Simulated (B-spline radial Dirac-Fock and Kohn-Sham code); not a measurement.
Rf⁴⁺ 5d5/2: cross section and angular parameters

System: Rf⁴⁺, configuration [Rn] 5f14 (predicted ground configuration); threshold 212.7 eV (orbital energy of the model). The computed values come from an atomic code on a B-spline grid: Dirac-Hartree-Slater photoionisation with a Latter tail; cross sections with all multipoles, angular parameters from the dipole term and its interference with E2.

```
hν (eV)  σ (kb)       β       γ       δ
    251     356   1.427  -0.769   0.092
    400     159  -0.730   0.120  -0.040
    432     162  -0.639  -0.034   0.009
    546     166  -0.147  -0.055   0.084
    691     156   0.328   0.149   0.079
    758     149   0.480   0.213   0.069
    798     144   0.556   0.240   0.063
    800     143   0.560   0.241   0.062
   1000     119   0.838   0.288   0.035
   1060     112   0.897   0.284   0.029
   1140     103   0.965   0.270   0.022
 1486.9    72.7   1.162   0.166   0.006
   2320    35.4   1.355  -0.017   0.002
   3900    12.6   1.432   0.022   0.021
   5140    6.76   1.426   0.191   0.037
 5414.7    5.98   1.422   0.235   0.041
   9160       ?       ?       ?       ?
   9850    1.27   1.319   0.948   0.101
  10600    1.04   1.300   1.056   0.112
```

**Question.** Give the values at 9160 eV.

**Answer.** σ = 1.56 kb, β = 1.336, γ = 0.845, δ = 0.092.
